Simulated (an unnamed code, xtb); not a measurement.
# Isomers of C4H9ClSi in order of energy

5 gas-phase structures of C4H9ClSi, from a drawn sample of its isomers (lower ones may exist). Each was relaxed with GFN2-xTB; where two conformers were screened, the lower at r2SCAN-D4/def2-SVP is listed:

A. `[SiH3][C@H]1C[C@H](Cl)C1`, a singlet
B. `[SiH3][C@@H]1CC[C@@H]1Cl`, a singlet
C. `[SiH3][C@H]1C[C@@H](Cl)C1`, a singlet
D. `[SiH3][C@@H]1CC[C@H]1Cl`, a singlet
E. `[SiH3]C1(Cl)CCC1`, a singlet

Which do you expect lowest at r2SCAN-D4/def2-SVP, and how would the others follow?

Calculated order at r2SCAN-D4/def2-SVP: B (0.0), D (0.4), C (0.4), E (0.6), A (0.8) kcal/mol. Less than 1 kcal/mol parts B and D; D and C; C and E; E and A, so the order within those pairs means little.

Energies above the lowest of each column, in kcal/mol; the last columns are at PBE-D3(BJ)/def2-SVP geometries:

```
structure  GFN2-xTB  HF/STO-3G  r2SCAN-D4/def2-SVP  PBE-D3(BJ)/def2-SVP  CCSD(T)/def2-SVP + ΔMP2/def2-TZVPP
        B       0.1        1.4                 0.0                  0.0                                 0.0
        D       1.2        0.0                 0.4                  0.9                                 0.2
        C       1.6        0.3                 0.4                  0.9                                 0.0
        E       0.0        0.7                 0.6                  1.0                                 0.5
        A       1.8        1.0                 0.8                  1.4                                 0.6
```

CCSD(T)/def2-SVP + ΔMP2/def2-TZVPP has A and B and C and D and E within 1 kcal/mol of each other at the bottom, and every level picks one of them. CCSD(T)/def2-SVP + ΔMP2/def2-TZVPP orders those it was run on as C (0.0), B (0.0), D (0.2), E (0.5), A (0.6) kcal/mol. Less than 1 kcal/mol parts C and B; B and D; D and E; E and A, so the order within those pairs means little. ΔMP2 is the change of the MP2 energy from the smaller to the larger basis.

Over these structures GFN2-xTB departs from r2SCAN-D4/def2-SVP by 0.6 kcal/mol on average once a common shift is removed. The r2SCAN-D4/def2-SVP energy: about 1.6 s on a shared host (unnamed code).

Hardware used for the timed runs behind this: 2 threads of Intel Xeon 6975P-C (Granite Rapids). The machines were shared with other jobs. The unnamed code was a development build.
